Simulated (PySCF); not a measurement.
Members of one series of related molecules.

All values: B3LYP/def2-SVPD (PySCF) at PBE0-D3(BJ)/def2-SVP geometries, gas phase, one conformer each. Core orbitals are frozen in the response; Δα² is half the sum of the squared differences of the principal polarisabilities.

Question: Rank by HOMO energy, lowest first.
A. `O=CN1BNBNB1`
B. `CB(C)N1BNBNB1`
C. `N1(C2CC2)BNBNB1`

Answer: B (-7.93 eV), A (-7.61 eV), C (-7.27 eV).

Question: Rank by dipole moment, lowest first.
A. `[O:1]=[CH:2][N:3]1[BH:4][NH:5][BH:6][NH:7][BH:8]1` with O1–C2–N3–B4 -1°
B. `B1N(B(C)C)BNBN1`
C. `[BH:1]1[NH:2][BH:3][N:4]([CH:5]2[CH2:6][CH2:7]2)[BH:8][NH:9]1` with B3–N4–C5–C6 -128°
D. `[CH2:1]=[CH:2][CH2:3][N:4]1[BH:5][NH:6][BH:7][NH:8][BH:9]1` with C1–C2–C3–N4 -2°, C2–C3–N4–B5 91°

Answer: C (0.04 D), D (0.22 D), B (0.90 D), A (3.82 D).

Question: Rank by polarisability anisotropy Δα, highest first.
A. `[CH2:1]=[CH:2][CH2:3][N:4]1[BH:5][NH:6][BH:7][NH:8][BH:9]1` with C1–C2–C3–N4 -2°, C2–C3–N4–B5 91°
B. `CB(C)N1BNBNB1`
C. `[BH:1]1[NH:2][BH:3][N:4]([CH:5]2[CH2:6][CH2:7]2)[BH:8][NH:9]1` with B3–N4–C5–C6 -128°
D. `[O:1]=[CH:2][N:3]1[BH:4][NH:5][BH:6][NH:7][BH:8]1` with O1–C2–N3–B4 -1°

Answer: B (7.17 Å³), D (6.59 Å³), C (6.01 Å³), A (3.97 Å³).

All values together:

```
         SMILES    formula  μ (D)  HOMO (eV)  LUMO (eV)  α (Å³)  Δα (Å³)  electrons  α per electron (Å³)  ΔSCF removal energy (eV)
   C=CCN1BNBNB1  C3H10B3N3   0.22      -7.24      -0.05   14.43     3.97         64                0.225                      9.28
    O=CN1BNBNB1   CH6B3N3O   3.82      -7.61      -1.26   11.31     6.59         56                0.202                     10.11
B1NBN(C2CC2)BN1  C3H10B3N3   0.04      -7.27      -0.06   14.01     6.01         64                0.219                      9.19
  CB(C)N1BNBNB1  C2H11B4N3   0.90      -7.93      -0.73   14.81     7.17         64                0.231                         –
```

Conformers: `[CH2:1]=[CH:2][CH2:3][N:4]1[BH:5][NH:6][BH:7][NH:8][BH:9]1` with C1–C2–C3–N4 -2°, C2–C3–N4–B5 91°; `[O:1]=[CH:2][N:3]1[BH:4][NH:5][BH:6][NH:7][BH:8]1` with O1–C2–N3–B4 -1°; `[BH:1]1[NH:2][BH:3][N:4]([CH:5]2[CH2:6][CH2:7]2)[BH:8][NH:9]1` with B3–N4–C5–C6 -128°.

A dash marks a removal energy that wasn't run or isn't settled.

Run times: 4 timed runs behind this (TDDFT B3LYP/def2-SVPD; inputs of 14 to 20 atoms) took 5 to 18 min of wall time each, on one thread of Arm Neoverse V1 or Intel Xeon at 2.5 GHz. The hosts were shared with other jobs, which can slow a run.
